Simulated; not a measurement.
Reactions of F2H5NO2Si2 (`O[SiH](O)N[SiH](F)F`).

Gas-phase electronic energies from the program, PBE0-D4/def2-TZVP geometries. CCSD(T)/CBS adds triple-zeta CCSD(T) − MP2 to the extrapolated MP2 energy (def2 sets, frozen cores). This one scheme is used for every species. Elements past krypton have def2 core potentials. For Ge, I, Ta outer-core shells are correlated without core-valence functions, which leaves a few kJ/mol of doubt a bond. Scalar relativity is left out up to krypton. Each species was taken in one conformer, which may not be the lowest.

Q: Order these by ΔE at CCSD(T)/CBS, lowest first. (An estimate is asked.)
A. `O[SiH](O)N[SiH](F)F` + `BOC[SiH2]C` → `BOC[SiH](F)F` + `C[SiH2]N[SiH](O)O`
B. `O[SiH](O)N[SiH](F)F` + `[CH3][Ta](=[O])([OH])[OH]` → `C[SiH](F)N[SiH](O)O` + `[O]=[Ta]([OH])([OH])[F]`
C. `O[SiH](O)N[SiH](F)F` + `FC(I)CI` → `O[SiH](O)N[Si](F)(F)F` + `ICCI`
D. `O[SiH](O)N[SiH](F)F` + `C[SiH2][SiH2]F` → `F[SiH2][SiH](F)F` + `C[SiH2]N[SiH](O)O`
E. `O[SiH](O)N[SiH](F)F` + `BC=C` → `C=C[SiH](O)O` + `BN[SiH](F)F`
F. `O[SiH](O)N[SiH](F)F` + `[SiH3][GeH3]` → `O[SiH](O)[SiH3]` + `F[SiH](F)[NH][GeH3]`
G. `O[SiH](O)N[SiH](F)F` + `N[SiH](O)Cl` → `O[SiH](O)N[SiH](O)Cl` + `N[SiH](F)F`

A: C (-2.62 eV), E (-0.38 eV), B (-0.25 eV), G (-0.06 eV), A (+0.27 eV), D (+0.47 eV), F (+1.04 eV).

Largest T1 diagnostic: 0.020, for `[O]=[Ta]([OH])([OH])[F]`.

Wall-clock times of runs on species here: PBE0-D4/def2-TZVP vibrational analysis (15 runs), 26 s to 4.2 min each. They ran on 2 to 4 threads of various AMD EPYC, Arm Neoverse and Intel Xeon processors (where recorded), plus one NVIDIA H100 GPU for 2 of the runs. Some shared hosts and GPUs; development build.
